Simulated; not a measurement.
At V, 81 electrons, occupied as [Hg] 6p1.

Calculated with a radial shooting solver on a logarithmic mesh with Libxc functionals: scalar-relativistic Kohn-Sham, LDA (Slater exchange, Perdew-Wang correlation), spin-polarised, spherical densities, finite nucleus; open shells are filled with parallel spins first (spin-orbit coupling, left out, can overturn this in heavy ions); Fermi nuclear charge, rms radius 5.5391 fm.

Energy parts (eV):
| part | energy |
|---|---|
| total | -621630.85 |
| kinetic | 709475.41 |
| electron-nucleus | -1553984.38 |
| Hartree | 233703.03 |
| exchange-correlation | -10824.91 |

Orbitals (lengths in bohr, moments of r in powers of bohr):
| orbital | occ. | eigenvalue (eV) | <r> |
|---|---|---|---|
| 1s up | 1 | -95826.66 | 0.01530 |
| 1s down | 1 | -95826.63 | 0.01530 |
| 2s up | 1 | -17410.70 | 0.06435 |
| 2s down | 1 | -17410.69 | 0.06435 |
| 2p up | 3 | -14827.25 | 0.05884 |
| 2p down | 3 | -14827.23 | 0.05884 |
| 3s up | 1 | -4280.092 | 0.1661 |
| 3s down | 1 | -4280.073 | 0.1661 |
| 3p up | 3 | -3546.793 | 0.1686 |
| 3p down | 3 | -3546.773 | 0.1686 |
| 3d up | 5 | -2829.985 | 0.1529 |
| 3d down | 5 | -2829.966 | 0.1529 |
| 4s up | 1 | -1039.752 | 0.3636 |
| 4s down | 1 | -1039.723 | 0.3636 |
| 4p up | 3 | -799.4070 | 0.3887 |
| 4p down | 3 | -799.3755 | 0.3887 |
| 4d up | 5 | -531.1540 | 0.4066 |
| 4d down | 5 | -531.1195 | 0.4066 |
| 4f up | 7 | -237.4635 | 0.4177 |
| 4f down | 7 | -237.4260 | 0.4176 |
| 5s up | 1 | -228.8758 | 0.7876 |
| 5s down | 1 | -228.7967 | 0.7875 |
| 5p up | 3 | -159.1465 | 0.8933 |
| 5p down | 3 | -159.0531 | 0.8929 |
| 5d up | 5 | -81.6134 | 1.111 |
| 5d down | 5 | -81.4142 | 1.107 |
| 6s up | 1 | -58.6882 | 1.811 |
| 6s down | 1 | -57.9323 | 1.805 |
| 6p up | 1 | -42.8860 | 2.164 |
| 6p down | 0 | -42.0032 | 2.164 |

The highest occupied level is 6p up at -42.886 eV. The electron density at the nucleus is 3.791e+06 e/bohr^3 (large components only). The spin density at the nucleus is -8.938 e/bohr^3 (1s -0.585, 2s 0.163, 3s 0.125, 4s -0.033, 5s -0.159, 6s -8.448).

Run time: the calculation behind this took 0.21 s on one thread (processor not recorded).
